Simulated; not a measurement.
Reactions of `F[SiH]([SiH3])C[SiH3]`.

Gas-phase electronic energies from the program, PBE0-D4/def2-TZVP geometries. CCSD(T)/CBS adds triple-zeta CCSD(T) − MP2 to the extrapolated MP2 energy (def2 sets, frozen cores). This one scheme is used for every species. Double bonds are as drawn, so ΔE can hold a change between cis and trans. DFT in def2-TZVPP. For As, Sc outer-core shells are correlated without core-valence functions, which leaves a few kJ/mol of doubt a bond. Scalar relativity is left out up to krypton. One conformer a species, not always the lowest.

| reaction | CCSD(T)/CBS(def2) (kJ/mol) |
| --- | --- |
| `F[SiH]([SiH3])C[SiH3]` + `[CH2]1[AlH][SiH2]1` → `[SiH3][Al]1[CH2][SiH2]1` + `C[SiH](F)[SiH3]` | -12 |
| `F[SiH]([SiH3])C[SiH3]` + `B[SiH2]CS` → `B[SiH2]CS[SiH3]` + `C[SiH](F)[SiH3]` | -50 |
| `F[SiH]([SiH3])C[SiH3]` + `C/N=C\N` → `C/N=C/N[SiH3]` + `F[SiH2]C[SiH3]` | -69 |
| `F[SiH]([SiH3])C[SiH3]` + `N=CF` → `N=C(F)[SiH](F)[SiH3]` + `C[SiH3]` | 13 |
| `F[SiH]([SiH3])C[SiH3]` + HCl → `F[SiH]([SiH3])Cl` + `C[SiH3]` | -92 |
| `F[SiH]([SiH3])C[SiH3]` + `[NH2][Sc]([OH])[O][SiH3]` → `[NH2][Sc]([O][SiH3])[O][SiH3]` + `C[SiH](F)[SiH3]` | ? |
| `F[SiH]([SiH3])C[SiH3]` + `N[AsH2]` → `N[AsH][SiH3]` + `F[SiH2]C[SiH3]` | ? |
| `F[SiH]([SiH3])C[SiH3]` + `NC(=O)S` → `O=C(S)N[SiH3]` + `C[SiH](F)[SiH3]` | ? |
| `F[SiH]([SiH3])C[SiH3]` + `C#CO` → `C#CO[SiH3]` + `F[SiH2]C[SiH3]` | -95 |

Q: Fill in the missing values. (An estimate is asked.)

A: Computed: `F[SiH]([SiH3])C[SiH3]` + `[NH2][Sc]([OH])[O][SiH3]` → `[NH2][Sc]([O][SiH3])[O][SiH3]` + `C[SiH](F)[SiH3]`: -108.3 kJ/mol; `F[SiH]([SiH3])C[SiH3]` + `N[AsH2]` → `N[AsH][SiH3]` + `F[SiH2]C[SiH3]`: -30.9 kJ/mol; `F[SiH]([SiH3])C[SiH3]` + `NC(=O)S` → `O=C(S)N[SiH3]` + `C[SiH](F)[SiH3]`: -50.0 kJ/mol.

Largest T1 diagnostic: 0.015, for `NC(=O)S`.

Wall times of runs on species here (2 to 14 atoms): PBE0-D4/def2-TZVPP single point (22 runs), 0.2 to 6.5 s each on 2 to 4 threads, plus one NVIDIA H100 GPU for 3 of the runs; PBE0-D4/def2-TZVP vibrational analysis (18 runs), 1.5 s to 4.2 min each on 2 to 4 threads, plus one NVIDIA H100 GPU for 2 of the runs. They ran on various AMD EPYC, Arm Neoverse and Intel Xeon processors (where recorded). Some hosts and some GPUs were shared with other jobs. The program was a development build.
